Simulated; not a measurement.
Species: CH$_{4}$BO$_{3}$ (charge 0, doublet). It need not be the lowest isomer of its formula. 
Structure (B3LYP-D3(BJ)/def2-TZVP minimum search):
```
B
O 1 1.3689
H 2 0.9595 1 115.91
O 1 1.3709 2 115.19 3 179.88
C 4 1.3572 1 123.69 2 178.85
O 1 1.3727 2 125.90 3 -0.01
H 6 0.9596 1 116.25 2 -0.01
H 5 1.0771 4 115.07 1 174.91
H 5 1.0790 8 124.25 4 167.07
```
Charge 0, spin multiplicity 2.

Computed values are from the program. Valence correlation only, unless marked. UHF or UKS for open shells. Spin-orbit coupling is left out. No relativistic terms. CBS marks a two-point X^-3 extrapolation of the correlation energy; Hartree-Fock from the larger set.

Task: What is the atomisation energy De at CCSD(T)/CBS(cc-pVTZ,cc-pVQZ)?

Result: 3784.8 kJ/mol.

Task: What is the T1 diagnostic at CCSD/cc-pVQZ?

Result: 0.014.

Task: What is the dipole moment at CCSD(T)/aug-cc-pVDZ?

Result: 2.99 D.

Task: What is the total energy at CCSD(T)/CBS(cc-pVTZ,cc-pVQZ)?

Result: -290.8445 Eh.
